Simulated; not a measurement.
Results of a calculation; reference values are marked as such.
All-electron atom: Re IV in [Xe] 4f14 5d4 (the NIST ground configuration). Level of theory: Dirac Kohn-Sham, PBE, spin-unpolarised, spherical densities, finite nucleus; open shells fill j = l - 1/2 first; Fermi nuclear charge, rms radius 5.3698 fm (a radial shooting solver on a logarithmic mesh with Libxc functionals).

Normalised radial functions P(r) = r R(r) (large component), r in bohr:

r,5p1/2,5d3/2,5d5/2
0.00212,0.0156,0.0001,0.0000
0.002828,0.0219,0.0002,0.0001
0.003772,0.0311,0.0003,0.0002
0.005031,0.0446,0.0006,0.0004
0.006657,0.0633,0.0012,0.0008
0.008878,0.0903,0.0025,0.0018
0.01184,0.1268,0.0051,0.0038
0.01579,0.1725,0.0102,0.0082
0.02106,0.2228,0.0202,0.0168
0.0281,0.2647,0.0385,0.0333
0.03747,0.2730,0.0699,0.0622
0.04998,0.2130,0.1183,0.1081
0.06666,0.0582,0.1816,0.1698
0.08891,-0.1705,0.2418,0.2316
0.1186,-0.3638,0.2580,0.2544
0.1582,-0.3455,0.1761,0.1842
0.2109,-0.0210,-0.0255,-0.0058
0.2814,0.4245,-0.2723,-0.2504
0.3753,0.5642,-0.3932,-0.3852
0.5005,0.1431,-0.2445,-0.2613
0.6622,-0.5560,0.1290,0.0920
0.8832,-1.0476,0.5581,0.5177
1.178,-1.0247,0.8220,0.7969
1.571,-0.6500,0.8229,0.8216
2.096,-0.2718,0.6162,0.6325
2.795,-0.0706,0.3431,0.3631
3.728,-0.0101,0.1329,0.1458
4.972,-0.0007,0.0314,0.0359

5p1/2: eigenvalue -84.070 eV, 3 radial nodes at r = 0.0721, 0.214, 0.532 bohr, <r> = 1.13 bohr, 90 % of the charge inside 1.64 bohr. 5d3/2: eigenvalue -33.387 eV, 2 radial nodes at r = 0.205, 0.608 bohr, <r> = 1.66 bohr, 90 % of the charge inside 2.52 bohr. 5d5/2 (empty): eigenvalue -32.289 eV, 2 radial nodes at r = 0.209, 0.622 bohr, <r> = 1.71 bohr, 90 % of the charge inside 2.59 bohr.

Timing: the calculation behind this took 0.22 s of wall time on one thread (processor not recorded).
